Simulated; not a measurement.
Reactions of C3H10InNO (`CC(C)[O][InH][NH2]`).

Computed with an electronic-structure code on PBE0-D4/def2-TZVP structures; ΔE is electronic, products minus reactants. CCSD(T)/CBS is the MP2 limit (def2-TZVPP, def2-QZVPP) plus CCSD(T) − MP2 in def2-TZVPP, frozen cores. This one scheme is used for every species, atoms too. DFT in def2-TZVPP. Open shells (•) are unrestricted, without spin–orbit coupling. Spin–orbit coupling would lower the free atoms: a little for C, O; strongly for In. def2 core potentials past Kr. For In, Sn outer-core shells are correlated without core-valence functions, so the limit isn't a true one: a few kJ/mol of doubt a bond, and 10 to 20 or more in all where bonds break to atoms. One conformer a species, not always the lowest.

```json
{"reaction": "`CC(C)[O][InH][NH2]` → `[NH2][InH2]` + acetone", "CCSD(T)/CBS(def2) (eV)": "1.11"}
{"reaction": "`CC(C)[O][InH][NH2]` + H–F → `CC(C)[O][InH][F]` + NH₃", "CCSD(T)/CBS(def2) (eV)": "?"}
{"reaction": "`CC(C)[O][InH][NH2]` → `[NH2][InH][OH]` + propene", "CCSD(T)/CBS(def2) (eV)": "0.68"}
{"reaction": "`CC(C)[O][InH][NH2]` + `BO` → `BOC(C)C` + `[NH2][InH][OH]`", "CCSD(T)/CBS(def2) (eV)": "?"}
{"reaction": "`CC(C)[O][InH][NH2]` + `[OH][SnH2][F]` → `[NH2][InH][OH]` + `CC(C)[O][SnH2][F]`", "CCSD(T)/CBS(def2) (eV)": "-0.06"}
{"reaction": "`CC(C)[O][InH][NH2]` + H₂ → `CC(C)[O][InH2]` + NH₃", "CCSD(T)/CBS(def2) (eV)": "-0.05"}
{"reaction": "`CC(C)[O][InH][NH2]` + `C[O][In]([OH])[SH]` → `C[O][In]([SH])[O]C(C)C` + `[NH2][InH][OH]`", "CCSD(T)/CBS(def2) (eV)": "-0.06"}
{"reaction": "`CC(C)[O][InH][NH2]` → `[NH2][InH]`• + `CC(C)[O]`•", "CCSD(T)/CBS(def2) (eV)": "?"}
{"reaction": "`CC(C)[O][InH][NH2]` → 3 C• + 10 H• + In• + N• + O•", "CCSD(T)/CBS(def2) (eV)": "59.41"}
```

Problem. Fill in the missing values. (Estimate.)

Solution. Computed: `CC(C)[O][InH][NH2]` + H–F → `CC(C)[O][InH][F]` + NH₃: -0.52 eV; `CC(C)[O][InH][NH2]` + `BO` → `BOC(C)C` + `[NH2][InH][OH]`: -0.10 eV; `CC(C)[O][InH][NH2]` → `[NH2][InH]`• + `CC(C)[O]`•: +3.76 eV.

Largest T1 diagnostic: 0.019, for `[NH2][InH]`•.

Wall times of runs on species here (2 to 19 atoms): PBE0-D4/def2-TZVPP single point (18 runs), 0.05 to 9.5 s each on 2 to 4 threads, plus one NVIDIA H100 GPU for 5 of the runs; PBE0-D4/def2-TZVP vibrational analysis (14 runs), 0.15 s to 2.8 min each on 2 to 4 threads, plus one NVIDIA H100 GPU for 2 of the runs. The processor was AMD EPYC 7R13 (where recorded). Some hosts and some GPUs were shared with other jobs. The program was a development build.
